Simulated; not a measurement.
Reactions of CH7AlB2 (`B[CH](B)[AlH2]`).

Calculated with an electronic-structure code (gas phase, PBE0-D4/def2-TZVP geometries, no zero-point term in ΔE). CBS: MP2 limit from def2 TZ/QZ plus the TZ coupled-cluster correction, frozen cores. This one scheme is used for every species. Double bonds are as drawn, so ΔE can hold a change between cis and trans. DFT in def2-TZVPP. For Br outer-core shells are correlated without core-valence functions, which leaves a few kJ/mol of doubt a bond. Scalar relativity is left out up to krypton. Each species was taken in one conformer, which may not be the lowest. Close contacts that the SMILES don't draw, and that count in the energies: H···Al 2.01 Å in `B[CH](B)[AlH2]`.

```
                                                            reaction  r2SCAN-D4 (kcal/mol)
                `B[CH](B)[AlH2]` + `BNC` → `BN(B)C` + `B[CH2][AlH2]`                  -5.6
                   `B[CH](B)[AlH2]` + `NBO` → `OB[NH][AlH2]` + `BCB`                   0.7
`B[CH](B)[AlH2]` + `C=CCN[SiH3]` → `BN([SiH3])CC=C` + `B[CH2][AlH2]`                 -18.1
    `B[CH](B)[AlH2]` + `C/C=C(/C)F` → `BC/C=C(/C)F` + `B[CH2][AlH2]`                  12.7
    `B[CH](B)[AlH2]` + `O[SiH](O)Br` → `O[SiH](Br)[O][AlH2]` + `BCB`                 -18.1
```

Problem. Give the CCSD(T)/CBS values in the same order. (Best estimate.)

Solution. The program gave: -8.8, -1.9, -20.7, 13.1, -21.1 kcal/mol.

Largest T1 diagnostic: 0.014, for `B[CH](B)[AlH2]`.

Wall-clock times of runs on species here (7 to 16 atoms): PBE0-D4/def2-TZVPP single point (13 runs), 0.85 to 4.2 s each; PBE0-D4/def2-TZVP vibrational analysis (11 runs), 28 s to 4.2 min each. They ran on 2 to 4 threads of various AMD EPYC, Arm Neoverse and Intel Xeon processors (where recorded). Some hosts were shared with other jobs. The program was a development build.
